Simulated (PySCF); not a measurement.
A series of related molecules.

All values: PBE0/pcSseg-1 (PySCF) at GFN2-xTB geometries, gas phase, one conformer each.

**Question.** Rank by the highest Hirshfeld charge on any atom, lowest value first.
A. `[SiH3]CC1(CC1)[Si@@H](N[SiH3])F`
B. `C#CC1([Si@@H](F)N[SiH3])CC1`
C. `FCC1([Si@@H](F)N[SiH3])CC1`

**Answer.** A (+0.443 e), C (+0.455 e), B (+0.466 e).

**Question.** Rank by the highest IAO charge on any atom, lowest value first.
A. `N([SiH3])[Si@@H](C1(CC1)NC)F`
B. `C/N=C/C1([Si@H](F)N[SiH3])CC1`
C. `FCC1([Si@@H](F)N[SiH3])CC1`
D. `C#CC1([Si@@H](F)N[SiH3])CC1`

**Answer.** A (+1.254 e), B (+1.291 e), C (+1.309 e), D (+1.327 e).

All values together:

| SMILES | formula | μ (D) | HOMO (eV) | LUMO (eV) | lowest IAO charge (e) | highest IAO charge (e) | lowest Hirshfeld charge (e) | highest Hirshfeld charge (e) |
| --- | --- | --- | --- | --- | --- | --- | --- | --- |
| N#CCC1([Si@H](F)N[SiH3])CC1 | C5H11FN2Si2 | 2.80 | -7.64 | 0.15 | -0.953 (N) | +1.303 (Si) | -0.334 (N) | +0.450 (Si) |
| CC1([Si@H](F)N[SiH3])CC1 | C4H12FNSi2 | 2.38 | -7.59 | 0.36 | -0.949 (N) | +1.298 (Si) | -0.333 (N) | +0.450 (Si) |
| C/N=C/C1([Si@H](F)N[SiH3])CC1 | C5H13FN2Si2 | 2.25 | -7.31 | -0.35 | -0.949 (N) | +1.291 (Si) | -0.332 (N) | +0.448 (Si) |
| CNC1([Si@@H](F)N[SiH3])CC1 | C4H13FN2Si2 | 2.16 | -6.47 | 0.19 | -0.946 (N) | +1.254 (Si) | -0.332 (N) | +0.436 (Si) |
| FCC1([Si@@H](F)N[SiH3])CC1 | C4H11F2NSi2 | 1.53 | -7.64 | 0.45 | -0.952 (N) | +1.309 (Si) | -0.331 (N) | +0.455 (Si) |
| C#CC1([Si@@H](F)N[SiH3])CC1 | C5H10FNSi2 | 0.95 | -7.34 | 0.22 | -0.951 (N) | +1.327 (Si) | -0.332 (N) | +0.466 (Si) |
| F[Si@H](N[SiH3])C1(N[SiH3])CC1 | C3H13FN2Si3 | 2.27 | -6.80 | 0.21 | -0.940 (N) | +1.262 (Si) | -0.331 (N) | +0.439 (Si) |
| F[Si@H](N[SiH3])C1(C[SiH3])CC1 | C4H14FNSi3 | 2.13 | -7.69 | 0.24 | -0.947 (N) | +1.282 (Si) | -0.330 (N) | +0.443 (Si) |
| C=CC1([Si@@H](F)N[SiH3])CC1 | C5H12FNSi2 | 1.77 | -7.10 | 0.16 | -0.957 (N) | +1.314 (Si) | -0.330 (N) | +0.461 (Si) |

Conformers: `[N:1]#[C:2][CH2:3][C:4]1([Si@H:5]([F:6])[NH:7][SiH3:8])[CH2:9][CH2:10]1` with C2–C3–C4–Si5 -61°, C3–C4–Si5–F6 -168°, C4–Si5–N7–Si8 159°; `[CH3:1][C:2]1([Si@H:3]([F:4])[NH:5][SiH3:6])[CH2:7][CH2:8]1` with C1–C2–Si3–F4 173°, C2–Si3–N5–Si6 171°; `[CH3:1]/[N:2]=[CH:3]/[C:4]1([Si@H:5]([F:6])[NH:7][SiH3:8])[CH2:9][CH2:10]1` with N2–C3–C4–Si5 -171°, C3–C4–Si5–F6 176°, C4–Si5–N7–Si8 168°; `[CH3:1][NH:2][C:3]1([Si@@H:4]([F:5])[NH:6][SiH3:7])[CH2:8][CH2:9]1` with C1–N2–C3–Si4 -58°, N2–C3–Si4–F5 -160°, C3–Si4–N6–Si7 -170°; `[F:1][CH2:2][C:3]1([Si@@H:4]([F:5])[NH:6][SiH3:7])[CH2:8][CH2:9]1` with F1–C2–C3–Si4 -56°, C2–C3–Si4–F5 -127°, C3–Si4–N6–Si7 -158°; `[CH:1]#[C:2][C:3]1([Si@@H:4]([F:5])[NH:6][SiH3:7])[CH2:8][CH2:9]1` with C2–C3–Si4–F5 164°, C3–Si4–N6–Si7 50°; `[F:1][Si@H:2]([NH:3][SiH3:4])[C:5]1([NH:6][SiH3:7])[CH2:8][CH2:9]1` with F1–Si2–N3–Si4 50°, F1–Si2–C5–N6 106°, Si2–C5–N6–Si7 -77°; `[F:1][Si@H:2]([NH:3][SiH3:4])[C:5]1([CH2:6][SiH3:7])[CH2:8][CH2:9]1` with F1–Si2–N3–Si4 51°, F1–Si2–C5–C6 160°, Si2–C5–C6–Si7 64°; `[CH2:1]=[CH:2][C:3]1([Si@@H:4]([F:5])[NH:6][SiH3:7])[CH2:8][CH2:9]1` with C1–C2–C3–Si4 0°, C2–C3–Si4–F5 55°, C3–Si4–N6–Si7 64°.

Timing: 9 timed runs behind this (PBE0/pcSseg-1 NMR shielding; inputs of 19 to 23 atoms) took 64 s to 2.2 min of wall time each (median 94 s), on one thread of Arm Neoverse N1. The hosts were shared with other jobs.
